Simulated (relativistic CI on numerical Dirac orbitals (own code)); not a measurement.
Calculated levels, Cd⁷⁺

Method of calculation: Dirac-Coulomb-Breit CI, separate exchange-only KLI orbitals for each configuration, model QED, unscaled Slater integrals (own radial code, finite nucleus).

CI space (outside the closed core [Ar] 3d10): 4s2 4p6 4d5, 4s2 4p6 4d4 5s, 4s2 4p6 4d4 4f, 4s2 4p5 4d6, 4s2 4p6 4d4 5p, 4s 4p6 4d6, 4s2 4p6 4d3 5s 5p, 4s2 4p6 4d4 5d, 4s2 4p6 4d3 4f 5s, 4s2 4p5 4d5 4f, 4s2 4p6 4d4 6s, 4s2 4p6 4d4 6p, 4s2 4p6 4d4 5f, 4s2 4p6 4d4 6d, 4s2 4p6 4d4 7s, 4s2 4p5 4d5 5s, 4s 4p6 4d5 4f, 4s2 4p6 4d4 7p, 4s2 4p6 4d4 6f, 4s2 4p6 4d4 7f, 4s2 4p5 4d5 6s, 4s2 4p6 4d3 5s2, 4s2 4p6 4d2 4f 5s2, 4s2 4p6 4d2 5s2 5p, 4s2 4p6 4d2 5s2 5d, 4s2 4p6 4d3 5p2, 4s2 4p6 4d2 5s 5p2, 4s2 4p6 4d2 4f 5p2, 4s2 4p6 4d2 5p3, 4s2 4p6 4d2 5p2 5d, 4p6 4d7, 4p5 4d8, 4s 4p6 4d4 5s2, 4s 4p6 4d3 4f 5s2, 4s 4p6 4d3 5s2 5p, 4s 4p6 4d3 5s2 5d. Double excitations out of closed p, d and f shells are left out; levels of such configurations are missing from the list, as are those of other unlisted configurations, and high levels can miss mixing partners. These lack a partner that the ground configuration has and come out too high: 4s2 4p5 4d5 4f, 4s2 4p5 4d5 5s, 4s2 4p5 4d5 6s.

The lowest level is 4s2 4p6 4d5 6S_5/2, with 96 % of that term; Hund's rules for 4s2 4p6 4d5 give 6S with J = 5/2, in agreement.

```csv
No.,Configuration,Term,J,E (eV),%,Landé g,Lifetime (s),jj configuration (%)
1,4s2 4p6 4d5,6S,5/2,0.0000,96,1.993,,4d3/2^2 4d5/2^3 (40)
2,4s2 4p6 4d5,4G,5/2,4.4381,88,0.620,9.98e-01,4d3/2^2 4d5/2^3 (31)
3,4s2 4p6 4d5,4G,7/2,4.5535,93,0.995,2.48e+01,4d3/2^3 4d5/2^2 (48)
4,4s2 4p6 4d5,4G,11/2,4.5794,95,1.266,,4d3/2^2 4d5/2^3 (44)
5,4s2 4p6 4d5,4G,9/2,4.6177,96,1.171,1.41e+02,4d3/2^2 4d5/2^3 (62)
6,4s2 4p6 4d5,4D,5/2,5.0788,44,1.425,2.73e-02,4d5/2 (38)
7,4s2 4p6 4d5,4D,3/2,5.2470,51,1.424,4.03e-02,4d3/2^3 4d5/2^2 (73)
8,4s2 4p6 4d5,4P,1/2,5.5075,51,1.401,1.81e+00,4d3/2^2 4d5/2^3 (57)
9,4s2 4p6 4d5,4D,7/2,5.6718,92,1.410,3.21e-01,4d3/2^2 4d5/2^3 (62)
10,4s2 4p6 4d5,4D,1/2,6.0782,52,1.254,2.31e-01,4d3/2^2 4d5/2^3 (73)
11,4s2 4p6 4d5,4D,5/2,6.1863,47,1.436,2.73e-02,4d3/2^3 4d5/2^2 (35)
12,4s2 4p6 4d5,4P,3/2,6.2657,52,1.466,3.21e-02,4d3/2^2 4d5/2^3 (52)
13,4s2 4p6 4d5,2I,11/2,6.4414,90,0.939,3.21e-01,4d3/2^2 4d5/2^3 (53)
14,4s2 4p6 4d5,2I,13/2,6.6334,98,1.076,4.58e+00,4d3/2^2 4d5/2^3 (98)
15,4s2 4p6 4d5,2D,5/2,7.4407,40,1.093,1.48e-02,4d3/2 4d5/2^4 (34)
16,4s2 4p6 4d5,2D,3/2,7.6071,55,0.649,3.96e-02,4d3/2^2 4d5/2^3 (63)
17,4s2 4p6 4d5,2F,7/2,7.6135,40,1.130,1.49e-01,4d3/2^3 4d5/2^2 (68)
18,4s2 4p6 4d5,4F,9/2,7.6401,45,1.195,1.08e-01,4d3/2^3 4d5/2^2 (62)
19,4s2 4p6 4d5,4F,5/2,8.0129,71,1.007,6.87e-02,4d3/2^2 4d5/2^3 (70)
20,4s2 4p6 4d5,2H,9/2,8.3218,49,1.097,3.11e-02,4d3/2^2 4d5/2^3 (92)
21,4s2 4p6 4d5,4F,7/2,8.3486,40,1.148,2.44e-02,4d3/2 4d5/2^4 (55)
22,4s2 4p6 4d5,4F,3/2,8.4394,55,0.589,4.22e-02,4d3/2 4d5/2^4 (54)
23,4s2 4p6 4d5,2G,7/2,8.5651,60,0.988,5.22e-02,4d3/2^2 4d5/2^3 (67)
24,4s2 4p6 4d5,2H,11/2,8.8385,88,1.080,1.76e-02,4d3/2 4d5/2^4 (78)
25,4s2 4p6 4d5,2F,5/2,8.9948,75,0.934,3.34e-02,4d3/2^2 4d5/2^3 (46)
26,4s2 4p6 4d5,2G,9/2,9.0774,45,1.060,5.47e-02,4d3/2 4d5/2^4 (71)
27,4s2 4p6 4d5,2F,5/2,9.2916,54,0.992,1.84e-02,4d5/2^5 (53)
28,4s2 4p6 4d5,2F,7/2,9.3126,79,1.145,6.41e-02,4d3/2 4d5/2^4 (49)
29,4s2 4p6 4d5,2S,1/2,9.9958,95,1.994,2.55e-02,4d3/2 4d5/2^4 (38)
30,4s2 4p6 4d5,2D,3/2,11.3512,97,0.803,1.58e-02,4d3/2^3 4d5/2^2 (34)
```

Energies count from the lowest computed level; lifetimes are radiative, by E1, M1, E2 decay to levels of this space only; some are left blank where a channel outside the calculation adds to the decay or the decay crosses a small, uncertain gap. Filled j subshells are mostly left out of the jj labels.

The mean weight of the leading LS term, summed over parents, in these 30 levels is 68 %, and that of the leading jj configuration (from the same eigenvectors) 57 %, so LS coupling describes them better.

At this charge configurations can still be misplaced by up to about 7 % of their energy. Terms inside the open d or f shell come out 10 to 20 % too wide with unscaled integrals.

LS names give the leading component of a level, which can be under half, so a name can repeat, a term be missing and a line seem to break the LS rules.

Run time: the calculation behind this took 18 s on one thread of Arm Neoverse V1. The host was shared, so the time is rough.
